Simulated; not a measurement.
Polarisability of the rubidium ion Rb8+, [Ar] 3d10 4s1, at imaginary frequency. All-electron calculation, non-relativistic Kohn-Sham, LDA (Slater exchange, VWN5 correlation), spin-polarised, spherical densities, point nucleus; open shells are filled with parallel spins first (spin-orbit coupling, left out, can overturn this in heavy ions); relativity is left out, which matters for an element this heavy. Program: a radial shooting solver on a logarithmic mesh with Libxc functionals. Response by self-consistent Sternheimer equations with the Hartree and adiabatic LDA kernel.

w (hartree)  alpha1(iw) (bohr^3)  alpha2(iw) (bohr^5)
0.00266                    1.425                1.035
0.0143                     1.425                1.035
0.0360                     1.422                1.034
0.0697                     1.415                1.033
0.118                      1.395                1.031
0.186                      1.353                1.025
0.280                      1.272                1.013
0.413                      1.134               0.9889
0.605                     0.9324               0.9417
0.892                     0.6928               0.8534
1.35                      0.4695               0.7035
2.12                      0.3046               0.4933
3.59                      0.1966               0.2770
6.94                      0.1148               0.1211
17.5                     0.04007              0.03340

Static values: alpha1 = 1.425 bohr^3 (0.2112 angstrom^3; uncoupled 1.808), alpha2 = 1.035 bohr^5, alpha3 = 1.621 bohr^7. C6 = 1.528, C8 = 7.726, triple-dipole C9 = 1.424 atomic units. One-pole (London) frequency 4 C6 / (3 alpha1^2) = 1.003 hartree, against 5.222 for minus the highest occupied eigenvalue. The dipole shielding factor is 0.784, as the force sum rule N/Z = 0.784 demands.

Cost: the calculation behind this took 0.5 s on one thread (processor not recorded).
